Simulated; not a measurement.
Cost and result for the atomization energy of CH4ClGaSe, SMILES `Cl[CH2][GaH][SeH]` (8 atoms, 7 bonds).

```xyz
8

Cl    1.187    1.890   -0.453
C    -0.380    1.077   -0.108
Ga    0.005   -0.786   -0.649
Se    0.533   -2.334    1.001
H    -1.142    1.579   -0.702
H    -0.591    1.212    0.950
H     0.069   -1.264   -2.130
H     0.320   -1.374    2.091
```

Charge 0, multiplicity 1. Correlated methods include outer-core shells of Ga, Se, which these sets cover unevenly. Scalar relativity is left out up to krypton. All single points use the PBE0-D4/def2-TZVP geometry. It is one conformer, not always the lowest. Program: an electronic-structure code. All runs use 4 threads of an Intel Xeon 6975P-C on a shared host. Times are those of one run each, without the atoms' runs, and a repeat can differ threefold. Electronic energies, without spin–orbit coupling; frozen cores. CCSD(T)/CBS adds CCSD(T) − MP2 in def2-TZVPP to the MP2 limit, and its time is that of the two runs behind it. T1 = 0.011. With those shells the extrapolation isn't a true limit. B3LYP takes the VWN-RPA correlation (the form of Gaussian; ORCA's B3LYP/G).

CCSD(T)/CBS is a level of theory with its own doubt, some kJ/mol a heavy atom from the limit and from the frozen cores, so smaller differences don't rank the functionals.

```tsv
level	functions	atomization (kcal/mol)	difference from CCSD(T)/CBS	per bond
CCSD(T)/CBS(def2)	–	559.5	0.0	0.0
CCSD(T)/def2-TZVPP	225	545.4	-14.1	-2.0
PBE0-D4/def2-TZVPP	225	556.5	-3.0	-0.4
MP2/def2-QZVPP	425	560.7	1.2	0.2
PBE-D4/def2-TZVPP (with forces)	225	563.6	4.1	0.6
r2SCAN-D4/def2-TZVPP (with forces)	225	560.3	0.8	0.1
ωB97M-V/def2-TZVPP (with forces)	225	553.7	-5.8	-0.8
ωB97X-V/def2-TZVPP	225	558.4	-1.1	-0.2
B2PLYP/def2-TZVPP	225	545.5	-14.0	-2.0
B3LYP-D4/def2-TZVPP (with forces)	225	549.8	-9.7	-1.4
```

(1) Order the runs by time, with rough figures. (Estimate.)

## Answers

(1) The calculation gave: PBE-D4/def2-TZVPP (with forces) 1.8 s; PBE0-D4/def2-TZVPP 2.6 s; r2SCAN-D4/def2-TZVPP (with forces) 3 s; B3LYP-D4/def2-TZVPP (with forces) 3.9 s; B2PLYP/def2-TZVPP 4.7 s; ωB97X-V/def2-TZVPP 6.5 s; ωB97M-V/def2-TZVPP (with forces) 9.5 s; MP2/def2-QZVPP 17 s; CCSD(T)/def2-TZVPP 51 s; CCSD(T)/CBS(def2) 68 s.

In def2-TZVPP, CCSD(T) changes the Hartree–Fock value by +149.7 kcal/mol (the triples alone add +9.9 kcal/mol) and MP2 changes it by +156.8 kcal/mol; breaking electron pairs costs correlation energy, which Hartree–Fock lacks. From PBE to PBE0 (25 % exact exchange), in def2-TZVPP and without D4, the atomization energy moves by −6.4 kcal/mol: exact exchange takes away binding that semilocal exchange gives to molecules. The D4 term adds +8.1 kcal/mol with B3LYP and +4.2 kcal/mol with PBE0; it sums over pairs of atoms, weighted by their polarisabilities, and B3LYP, whose exchange is more repulsive, gets the larger term.

For some Ge, Se and Sn compounds the MP2-based and the directly extrapolated limit differ by 10 to 25 kJ/mol.
